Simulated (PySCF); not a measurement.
Isomers of CH3B2N. All species are isolated molecules in the gas phase. One relaxed conformer stands for each flexible species; it need not be the lowest. Strings in code marks are SMILES.

The brightest of the four lowest singlets (TDA) from two functionals at the same geometries (PBE0-D3(BJ)/def2-TZVP), both in PySCF: PBE-D3(BJ)/def2-TZVP and PBE0-D3(BJ)/def2-TZVP. Excitations are Tamm–Dancoff values on a coarser integration grid. The basis has no diffuse functions, so Rydberg states are missing or too high.

| species | PBE-D3(BJ)/def2-TZVP (eV) | PBE0-D3(BJ)/def2-TZVP (eV) |
|---|---|---|
| `NC1=BB1` | 5.30 | 5.47 |
| `B=BN=C` | 3.29 | 3.64 |
| `B=NB=C` | 4.39 | 4.80 |
| `C=BB=N` | 5.97 | 6.25 |
| `BB=C=N` | 5.35 | 4.61 |
| `[H]/B=C/N=B` | 5.09 | 5.33 |
| `NB1B=C1` | 5.69 | 5.79 |

Over these rows, drawn at random from the members with no instability flagged (it was tested for open shells, ions and some series alone), PBE minus PBE0-D3(BJ): mean -0.11 eV, from -0.40 eV to +0.75 eV.
